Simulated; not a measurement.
Calculated with an electronic-structure code (gas phase, PBE0-D4/def2-TZVP geometries, no zero-point term in ΔE). CBS: MP2 limit from def2 TZ/QZ plus the TZ coupled-cluster correction, frozen cores. This one scheme is used for every species. DFT in def2-TZVPP. def2 core potentials past Kr. For Sn outer-core shells are correlated without core-valence functions, which leaves a few kJ/mol of doubt a bond. One conformer a species, not always the lowest.

Reaction (redistribution): `O=C[SiH2][SnH2][OH]` + `OBCl` → `O=C[SiH2]Cl` + `O[BH][SnH2][OH]`

`O=C[SiH2][SnH2][OH]`:

Cartesian coordinates in Å:
```
O -0.018 -1.616 1.379
C -0.733 -1.714 0.411
Si -0.883 -0.307 -0.908
Sn 0.963 1.367 -0.269
O 1.023 1.308 1.696
H -1.332 -2.645 0.279
H -2.263 0.240 -0.790
H -0.751 -0.928 -2.256
H 0.634 2.996 -0.642
H 2.488 0.897 -0.890
H 0.870 0.402 1.990
```

`OBCl`:

Cartesian coordinates in Å:
```
O 0.627 0.365 0.775
B -0.259 0.237 -0.222
Cl -0.576 -1.334 -0.963
H 1.051 -0.462 1.028
H -0.844 1.193 -0.618
```

`O=C[SiH2]Cl`:

```xyz
7

O     0.832    1.488   -1.188
C     0.639    0.972   -0.118
Si   -0.428   -0.626   -0.034
Cl   -0.552   -1.252    1.917
H     1.072    1.414    0.810
H    -1.786   -0.320   -0.539
H     0.222   -1.677   -0.849
```

`O[BH][SnH2][OH]`:

```xyz
9

O    -0.644   -1.523   -0.894
B    -1.113   -0.329   -0.482
Sn    0.396    0.993    0.570
O     2.106   -0.004    0.647
H    -1.297   -2.074   -1.338
H    -2.260   -0.027   -0.681
H     0.764    2.456   -0.239
H     0.025    1.367    2.199
H     2.023   -0.859    0.218
```

```
             level  ΔE (kJ/mol)
       LDA (SPW92)         68.5
            PBE-D4         60.7
         r2SCAN-D4         57.2
            B97M-V         58.4
          BHLYP-D4         52.0
      CAM-B3LYP-D4         51.3
              BLYP         49.6
SCS-MP2/def2-TZVPP         45.2
```

Question: What does CCSD(T)/CBS give? (Estimate.)

Answer: the program gave: +49.2 kJ/mol. The listed levels differ from it by 19.3, 11.5, 8.0, 9.2, 2.8, 2.1, 0.4, -4.0 kJ/mol.

Largest T1 diagnostic among the species: 0.015.

At CCSD(T), def2-SVP lies +22.6 kJ/mol from the extrapolated value and def2-TZVPP +1.9 kJ/mol. In def2-TZVPP, CCSD(T) changes the Hartree–Fock value by +10.5 kJ/mol (the triples alone add +3.2 kJ/mol) and MP2 changes it by +9.1 kJ/mol.

CCSD(T)/CBS has its own doubt, a few kJ/mol and more with outer-core shells, so smaller differences from it don't rank the levels.

Wall-clock times of runs on species here (5 to 11 atoms): PBE-D4/def2-TZVPP single point (4 runs), 0.9 to 2.5 s each; BHLYP-D4/def2-TZVPP single point (4 runs), 0.95 to 3.3 s each; CCSD(T)/def2-SVP single point (4 runs), 0.55 to 9 s each; r2SCAN-D4/def2-TZVPP single point (4 runs), 1.6 to 4.5 s each; PBE0-D4/def2-TZVP relaxation (4 runs), 8.5 to 84 s each; PBE0-D4/def2-TZVP vibrational analysis (4 runs), 42 s to 2.8 min each. They ran on 2 to 4 threads of Arm Neoverse V2 or Intel Xeon Platinum 8375C (where recorded). Some hosts were shared, and the program was a development build.
